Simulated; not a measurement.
Isoelectronic series with 15 electrons, each ion in its NIST ground configuration. Method: Dirac Kohn-Sham, BLYP, spin-unpolarised, spherical densities, finite nucleus; open shells fill j = l - 1/2 first; Fermi nuclear charge, rms radius of each element as measured or else 0.836 A^(1/3) + 0.57 fm; computed with a radial shooting solver on a logarithmic mesh with Libxc functionals. Total energies (hartree) and orbital eigenvalues (eV):

ion	configuration	E (hartree)	3p3/2	3p1/2	3s1/2
P	[Ne] 3s2 3p3	-342.07865	-5.3264	-5.3810	-13.8167
V8+	[Ne] 3s2 3p3	-926.57964	-188.5312	-189.7031	-216.8830
Ga16+	[Ne] 3s2 3p3	-1812.81628	-571.3157	-577.0755	-623.4116
Ag32+	[Ne] 3s2 3p3	-4528.56444	-1927.386	-1970.652	-2057.870
Cs40+	[Ne] 3s2 3p3	-6387.5876	-2904.321	-2994.721	-3104.364
Eu48+	[Ne] 3s2 3p3	-8608.9620	-4084.539	-4255.196	-4389.125
Lu56+	[Ne] 3s2 3p3	-11222.6286	-5472.025	-5771.775	-5932.321
Au64+	[Ne] 3s2 3p3	-14268.7251	-7071.530	-7570.993	-7761.039
Fr72+	[Ne] 3s2 3p3	-17801.0166	-8888.596	-9689.131	-9911.686
Am80+	[Ne] 3s2 3p3	-21894.6989	-10929.54	-12177.15	-12434.75
Lr88+	[Ne] 3s2 3p3	-26658.7592	-13201.41	-15109.61	-15402.44

Cost: 11 timed runs behind this took 0.06 to 0.08 s of wall time each (median 0.07 s), on one thread (processor not recorded).
